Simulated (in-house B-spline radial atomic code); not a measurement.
Results of a calculation; reference values are marked as such.
# C6 from the polarisability at imaginary frequency: neutral radium

BSE on G0W0@HF linear response of the closed shell [Rn] 7s2, from a B-spline radial code for spherical atoms; scalar-relativistic (spin-free one-electron X2C), finite nucleus, no spin-orbit coupling; shells from n = 5 respond.

The dispersion coefficient of two like species is C6 = (3/π) ∫ α(iu)² du from 0 to ∞.

```tsv
u (hartree)	α(iu) (bohr³)
0	215.2
0.03	203.4
0.07	164.2
0.12	114.6
0.2	66.53
0.3	39.8
0.45	23.67
0.7	13.7
1	8.757
1.5	5.119
2.5	2.507
5	0.8907
```

(1) Fit one oscillator, α(iu) = α(0)/(1 + u²/ω²), through u = 0.45 and estimate C6.

(2) How does that compare with the full integral?

Results:

(1) From α(0)/α(iu) − 1 = 215.2/23.67 − 1 = 8.0917, ω = u/√8.0917 = 0.1582 hartree (4.3 eV). London's formula gives C6 = (3/4) α(0)² ω = 0.75 × 215.2² × 0.1582 = 5495 hartree·bohr⁶, and the oscillator holds f = α(0) ω² = 5.39 electrons, of a sum of oscillator strengths of 34.8.

(2) The program's quadrature over all excitations gives C6 = 4660, so the single oscillator is off by +17.9 %. At the last point the fit gives α = 0.215 against 0.891: higher excitations, and deeper shells where there are any, keep the true curve higher at large u.

The run behind this took 36 s of wall time on one thread of Arm Neoverse N1. The host was shared with other jobs, which can slow a run.
